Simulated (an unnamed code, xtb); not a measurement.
One start, two levels: TiCl2(OSiH3), start shape: T-shaped, trans Cl/O.

```xyz
8

Ti    -0.8456    -1.1908    -0.9680
Cl    -0.9574     0.3668    -2.3977
Cl    -1.4997    -2.5773    -2.4274
O     -0.3177    -0.0719     0.2098
Si     0.6999     0.7134     1.2028
H      1.3377    -0.2979     2.0635
H     -0.0994     1.6663     1.9835
H      1.6821     1.3914     0.3336
```
Charge 0, spin multiplicity 2.

With GFN2-xTB (xtb 6.7.1) the first stationary point (not proven a minimum (small imaginary modes left: 11i cm⁻¹)) lies 14.5 kcal/mol below the start; the intended bonds are there, in a shape that is trigonal planar; point group C1.

**Question.** What does PBE0/def2-TZVP, unrestricted (unnamed code) give from the same start?

**Answer.** The same connectivity: the first stationary point (very flat minimum (lowest mode 4i cm⁻¹; its symmetry is not resolved)) lies 38.9 kcal/mol below the start; the intended bonds are there, in a shape that is trigonal planar; point group C1.
Bond lengths (Å): Ti1–Cl2 2.211, Ti1–Cl3 2.211, Ti1–O4 1.777, O4–Si5 1.652, Si5–H6 1.483, Si5–H7 1.484, Si5–H8 1.483; angles (°): Cl2–Ti1–Cl3 121.6, Cl2–Ti1–O4 119.3, Cl3–Ti1–O4 119.2, Ti1–O4–Si5 179.9, O4–Si5–H6 109.1, O4–Si5–H7 108.8, O4–Si5–H8 108.9, H6–Si5–H7 110.0, H6–Si5–H8 110.0, H7–Si5–H8 110.1. The multiplicity was held at 2; other spin states were not compared, and one may lie lower.
GFN2-xTB: This xTB method has no spin polarisation; the multiplicity only sets the occupations.
PBE0: <S²> = 0.75. Bonds are judged by distance (1.2 times the sum of covalent radii, 1.32 for bridging hydrogen, 1.5 where pieces are held stiffly; atoms across a flat four-ring of two O, N, S or halogen bridges, and doubly bridged s-block atoms, are not joined).
